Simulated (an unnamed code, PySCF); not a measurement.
This triplet is an excited state, 1.59 eV above the relaxed singlet at the level B3LYP/cc-pVTZ // PBE0-D3(BJ)/def2-TZVP (unnamed code).

Cartesian coordinates (Å):
```xyz
7

C     -0.8085     0.5990    -0.1809
C     -0.3178    -0.6046     0.1647
Si     1.4205    -1.1077    -0.0060
Cl     2.7293     0.2660    -0.7846
H     -1.8609     0.8283    -0.0496
H     -0.1837     1.3801    -0.5987
H     -0.9788    -1.3612     0.5812
```
Charge 0, spin multiplicity 3.

Task: Estimate the total energy, dipole moment and highest occupied spin orbital that PySCF with PBE-D3(BJ)/def2-TZVP // PBE0-D3(BJ)/def2-TZVP returns for this input.

Result: 
| Quantity | Value |
|---|---|
| total energy | -22510.85 eV |
| dipole moment | 1.06 D |
| highest occupied spin orbital | -4.14 eV |
